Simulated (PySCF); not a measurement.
Gas-phase reaction: 2 CF₃Br = Br₂ + 2 CF₃

Computed with PySCF (xtb for GFN2) and rigid-rotor harmonic-oscillator thermochemistry at 1 bar. † marks an energy on the PBE0/def2-TZVP geometry and frequencies; other levels use their own. Open shells (unrestricted): CF₃ (multiplicity 2); the rest are closed-shell singlets. GFN2 has no spin-polarisation term. Br: all electrons, no relativistic terms.

r2SCAN/def2-TZVP† gives ΔH°(298 K) = 376 kJ.

What do M06-2X/def2-TZVP†, GFN2-xTB, HF/def2-TZVP† give?

M06-2X/def2-TZVP†: 391 kJ; GFN2-xTB: 387 kJ; HF/def2-TZVP†: 257 kJ. For scale, ΔH°(298 K) is 376 kJ at this level, 412 kJ at ωB97M-V/def2-TZVP†, and runs from 257 to 459 kJ over the 20 levels computed.
